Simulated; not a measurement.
Isoelectronic series with 4 electrons, all held in the configuration [He] 2s2, which need not be the ground one along the series. Method: Dirac Kohn-Sham, PBE, spin-unpolarised, spherical densities, finite nucleus; Fermi nuclear charge, rms radius of each element as measured or else 0.836 A^(1/3) + 0.57 fm; computed with a radial shooting solver on a logarithmic mesh with Libxc functionals. Total energies (hartree) and orbital eigenvalues (eV) (* marks an orbital that is empty in some or all of the ions):

ion,E (hartree),2p3/2*,2p1/2*,2s1/2,1s1/2
Cu25+,-1018.25781,-2342.158,-2368.648,-2433.024,-10580.03
Se30+,-1415.06642,-3324.365,-3376.652,-3454.019,-14800.91
Ru40+,-2417.67342,-5809.086,-5966.325,-6071.464,-25499.15
In45+,-3028.47154,-7314.005,-7563.493,-7683.657,-32027.26
Xe50+,-3716.43886,-8995.881,-9375.270,-9511.394,-39383.71
Pr55+,-4485.4797,-10856.40,-11413.93,-11567.11,-47608.13
Gd60+,-5340.1904,-12897.44,-13694.20,-13865.59,-56747.01
Tm65+,-6286.2019,-15121.11,-16233.82,-16424.85,-66857.46
W70+,-7330.0889,-17529.71,-19054.26,-19266.29,-78005.76
Au75+,-8479.9688,-20125.79,-22181.74,-22416.22,-90273.85
Po80+,-9745.4749,-22912.14,-25648.56,-25906.42,-103758.4
Ac85+,-11138.6362,-25891.79,-29495.11,-29776.52,-118579.9
Pu90+,-12673.6031,-29068.04,-33772.53,-34074.50,-134879.0
Es95+,-14370.9476,-32444.39,-38547.56,-38866.97,-152862.6
Rf100+,-16251.9041,-36024.77,-43907.60,-44229.02,-172737.8
Mt105+,-18347.9667,-39813.27,-49972.55,-50267.09,-194816.6
Fl110+,-20697.4968,-43814.40,-56909.87,-57115.12,-219473.6

Run times: 17 timed runs behind this took 0.03 to 0.04 s of wall time each (median 0.04 s), on one thread (processor not recorded).
